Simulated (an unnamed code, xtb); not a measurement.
One start relaxed at several levels (xtb for GFN2-xTB, else the unnamed code in def2-TZVP with def2 ECPs; no orbitals frozen; the unnamed code runs restricted): [ZrH3]+, start shape: pyramidal, angles summing to 284°.

```xyz
4

Zr     0.2541     0.5387     0.5670
H     -0.1773     1.1113    -1.3739
H     -1.4814    -0.5632     0.8014
H      1.4046    -1.0868     0.0054
```
Charge +1, spin multiplicity 1.

Bonds are judged by distance (1.2 times the sum of covalent radii, 1.32 for bridging hydrogen, 1.5 where pieces are held stiffly; atoms across a flat four-ring of two O, N, S or halogen bridges, and doubly bridged s-block atoms, are not joined).

```csv
level,first stationary point,lowering from it (kcal/mol),final structure,point group,Zr–H bonds (Å),lowest mode (cm⁻¹),"rough cost (core-s, shared machine)"
GFN2-xTB,minimum,0.0,"same bonds, trigonal planar",D3h,1.930,416,-
HF,minimum,0.0,"same bonds, pyramidal, angles summing to 323°",C3v,1.794,444,20
r2SCAN0,minimum,0.0,"same bonds, pyramidal, angles summing to 320°",C3v,1.784,419,40
MP2,minimum,0.0,"same bonds, pyramidal, angles summing to 308°",C3v,1.783,404,30
CCSD(T),minimum,0.0,"same bonds, pyramidal, angles summing to 306°",C3v,1.795,410,200
```

CCSD(T): Frozen orbitals beyond the core potentials: 0.
